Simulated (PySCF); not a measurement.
**One molecule, a ladder of functionals, a line**

Molecule: `N[CH2][GeH2][NH2]`, CH8GeN2.

Mapped SMILES: `[NH2:1][CH2:2][GeH2:3][NH2:4]` (H(Xn): hydrogen on atom n).

GIAO shieldings (ppm, equivalent atoms averaged) in PySCF 2.14 on the PBE0-D3(BJ)/def2-SVP geometry, basis pcSseg-2, gas phase, non-relativistic:

| functional | exact exchange (%) | σ(N4) | σ(C2) | σ(Ge3) |
| --- | --- | --- | --- | --- |
| BLYP | 0 | 256.4 | 137.7 | 1332.4 |
| BP86 | 0 | 260.7 | 143.4 | 1348.1 |
| PBE | 0 | 261.7 | 143.8 | 1358.1 |
| B3LYP | 20 | 262.0 | 145.0 | 1381.9 |
| PBE0 | 25 | 267.8 | 152.1 | 1418.6 |
| BHandHLYP | 50 | 268.6 | 153.8 | 1454.6 |
| HF | 100 | 276.6 | 166.2 | 1569.8 |

**Question.** Fit each shielding as a line in the percentage of exact exchange.

**Answer.** σ(N4) = 260.1 + 0.17 x (rms 2.1 ppm); σ(C2) = 142.0 + 0.25 x (rms 2.5 ppm); σ(Ge3) = 1347.0 + 2.23 x (rms 10.0 ppm). The functionals also differ in their semilocal parts, which the line can't hold; Hartree–Fock has no correlation at all.

**Question.** What does the line predict for mPW1PW91 (25 %), and what does the run give?

**Answer.** σ(N4): 264.4 predicted, 266.7 computed; σ(C2): 148.2 predicted, 151.2 computed; σ(Ge3): 1402.8 predicted, 1412.1 computed ppm.

Run times: 8 timed runs behind this (inputs of 12 atoms) took 21 to 68 s of wall time each (median 44 s), on one thread of Arm Neoverse V1 or Arm Neoverse V2. Among them: HF/pcSseg-2 NMR shielding, 21 s; PBE0/pcSseg-2 NMR shielding, 68 s. The times give a sense of scale, and aren't a controlled comparison. The hosts were shared, so the times are rough.
